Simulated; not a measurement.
Correlation energies from several functionals, in hartree. Species: Sn2+ [Kr] 4d10 5s2; Rg [Rn] 5f14 6d10 7s1; Tc [Kr] 4d5 5s2. Calculated with a radial shooting solver on a logarithmic mesh with Libxc functionals: non-relativistic Kohn-Sham, PBE, spin-polarised, spherical densities, point nucleus. Every spin shell is full or empty, so the densities are truly spherical. Functionals are evaluated on that one density, not self-consistently.

| functional | Sn2+ | Rg | Tc |
|---|---|---|---|
| PW92 | -4.6736 | -12.087 | -3.9374 |
| VWN5 | -4.6941 | -12.133 | -3.9554 |
| Wigner | -2.5802 | -6.0209 | -2.1822 |
| Chachiyo | -4.6130 | -11.967 | -3.8782 |
| PBE | -2.5972 | -7.3495 | -2.1461 |
| PBEsol | -2.9392 | -8.1628 | -2.4443 |
| LYP | -2.4754 | -6.1981 | -2.0792 |
| PW91 | -2.8085 | -7.8488 | -2.3253 |
| AM05 | -4.3544 | -11.469 | -3.6544 |
| OP (B88) | -2.4048 | -6.1180 | -2.0034 |
| revTPSS | -2.6302 | -7.3933 | -2.1790 |
| SCAN | -2.5950 | -7.4014 | -2.1605 |
| r2SCAN | -2.6105 | -7.4001 | -2.1775 |
| B95 | -3.1791 | -9.1889 | -2.5959 |

Run times: 3 timed runs behind this took 0.3 to 0.54 s of wall time each, on one thread (processor not recorded).
